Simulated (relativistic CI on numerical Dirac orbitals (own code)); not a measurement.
## Level scheme of Fr LIX

Computed by Dirac-Coulomb-Breit CI, orbitals from a KLI potential per configuration, model QED (radiative potential, 1s self-energy scaled to tabulated hydrogen-like ionisation energies), unscaled Slater integrals (own radial code, finite nucleus).

Configurations in the expansion (outside the closed core [Ar]): 3d10 4s, 3d10 4p, 3d10 4d, 3d10 4f, 3d10 5s, 3d10 5p, 3d10 5d, 3d10 5f, 3d10 5g, 3d10 6s, 3d9 4s2, 3d10 6p, 3d10 6d, 3d10 6f, 3d9 4s 4p, 3d10 7s, 3d9 4s 4d, 3d10 8s, 3d9 4s 4f, 3d9 4s 5s, 3d9 4s 5p, 3d9 4s 5d, 3d9 4s 5f. Double excitations out of closed p, d and f shells are left out; levels of such configurations are missing from the list, as are those of other unlisted configurations, and high levels can miss mixing partners.

The lowest level is 3d10 4s 2S_1/2, with 100 % of that term; Hund's rules for 3d10 4s give 2S with J = 1/2, in agreement.

| No. | Configuration | Term | J | E (10³ cm⁻¹) | % | Landé g |
| --- | --- | --- | --- | --- | --- | --- |
| 1 | 3d10 4s | 2S | 1/2 | 0.0 | 100 | 1.991 |
| 2 | 3d10 4p | 2P° | 1/2 | 1062.7 | 100 | 0.655 |
| 3 | 3d10 4p | 2P° | 3/2 | 2991.5 | 100 | 1.326 |
| 4 | 3d10 4d | 2D | 3/2 | 4562.6 | 100 | 0.792 |
| 5 | 3d10 4d | 2D | 5/2 | 4965.1 | 100 | 1.193 |
| 6 | 3d10 4f | 2F° | 5/2 | 6620.1 | 100 | 0.850 |
| 7 | 3d10 4f | 2F° | 7/2 | 6736.0 | 100 | 1.136 |
| 8 | 3d10 5s | 2S | 1/2 | 12523.5 | 100 | 1.996 |
| 9 | 3d10 5p | 2P° | 1/2 | 13045.1 | 100 | 0.659 |
| 10 | 3d10 5p | 2P° | 3/2 | 13961.0 | 100 | 1.329 |
| 11 | 3d10 5d | 2D | 3/2 | 14717.0 | 100 | 0.795 |
| 12 | 3d10 5d | 2D | 5/2 | 14913.9 | 100 | 1.196 |
| 13 | 3d10 5f | 2F° | 5/2 | 15653.8 | 100 | 0.853 |
| 14 | 3d10 5f | 2F° | 7/2 | 15719.2 | 100 | 1.139 |
| 15 | 3d10 5g | 2G | 7/2 | 16118.4 | 100 | 0.885 |
| 16 | 3d10 5g | 2G | 9/2 | 16146.7 | 100 | 1.108 |
| 17 | 3d10 6s | 2S | 1/2 | 18815.3 | 100 | 1.998 |
| 18 | 3d9 4s2 | 2D | 5/2 | 18928.8 | 100 | 1.184 |
| 19 | 3d10 6p | 2P° | 1/2 | 19106.9 | 100 | 0.662 |
| 20 | 3d10 6p | 2P° | 3/2 | 19613.9 | 100 | 1.331 |
| 21 | 3d9 4s 4p | 4P° | 5/2 | 19839.3 | 29 | 1.260 |
| 22 | 3d9 4s 4p | 2F° | 7/2 | 19922.6 | 40 | 1.230 |
| 23 | 3d9 4s 4p | 2F° | 5/2 | 19927.7 | 39 | 1.135 |
| 24 | 3d9 4s 4p | 2P° | 3/2 | 19937.1 | 37 | 1.130 |
| 25 | 3d10 6d | 2D | 3/2 | 20034.8 | 100 | 0.796 |
| 26 | 3d9 4s2 | 2D | 3/2 | 20093.3 | 100 | 0.782 |
| 27 | 3d10 6d | 2D | 5/2 | 20146.2 | 100 | 1.197 |
| 28 | 3d10 6f | 2F° | 5/2 | 20548.6 | 100 | 0.854 |
| 29 | 3d10 6f | 2F° | 7/2 | 20587.5 | 100 | 1.140 |
| 30 | 3d9 4s 4p | 4F° | 3/2 | 21006.9 | 64 | 0.622 |
| 31 | 3d9 4s 4p | 2F° | 5/2 | 21089.0 | 39 | 1.005 |
| 32 | 3d9 4s 4p | 2P° | 3/2 | 21107.3 | 28 | 1.096 |
| 33 | 3d9 4s 4p | 4D° | 1/2 | 21116.5 | 55 | 0.419 |
| 34 | 3d9 4s 4p | 4F° | 9/2 | 21765.7 | 100 | 1.321 |
| 35 | 3d9 4s 4p | 2D° | 5/2 | 21807.9 | 42 | 1.309 |
| 36 | 3d9 4s 4p | 2D° | 3/2 | 21810.3 | 36 | 1.227 |
| 37 | 3d9 4s 4p | 4D° | 7/2 | 21815.8 | 58 | 1.307 |
| 38 | 3d9 4s 4p | 2P° | 1/2 | 21821.0 | 81 | 0.803 |
| 39 | 3d9 4s 4p | 2F° | 7/2 | 21976.9 | 75 | 1.175 |
| 40 | 3d9 4s 4p | 2P° | 3/2 | 21985.4 | 70 | 1.211 |
| 41 | 3d9 4s 4p | 2D° | 5/2 | 22010.2 | 68 | 1.157 |
| 42 | 3d10 7s | 2S | 1/2 | 22425.3 | 100 | 1.999 |
| 43 | 3d9 4s 4p | 4P° | 1/2 | 22920.1 | 82 | 2.211 |
| 44 | 3d9 4s 4p | 4D° | 3/2 | 22956.1 | 42 | 1.341 |
| 45 | 3d9 4s 4p | 2F° | 7/2 | 22957.9 | 54 | 1.187 |

Energies count from the lowest computed level; ° marks odd parity.

The mean weight of the leading LS term, summed over parents, in these 45 levels is 81 %, and that of the leading jj configuration (from the same eigenvectors) 100 %, so jj coupling describes them better and the LS labels are nominal.

At this charge energies of transitions that change n are usually good to better than 1 %, and those within a shell (Δn = 0) to a few per cent.

LS names give the leading component of a level, which can be under half, so a name can repeat, a term be missing and a line seem to break the LS rules.

The calculation behind this needed 1.5 s of wall time on one thread of AMD EPYC 7R43 (Zen 3). The host was shared with other jobs.
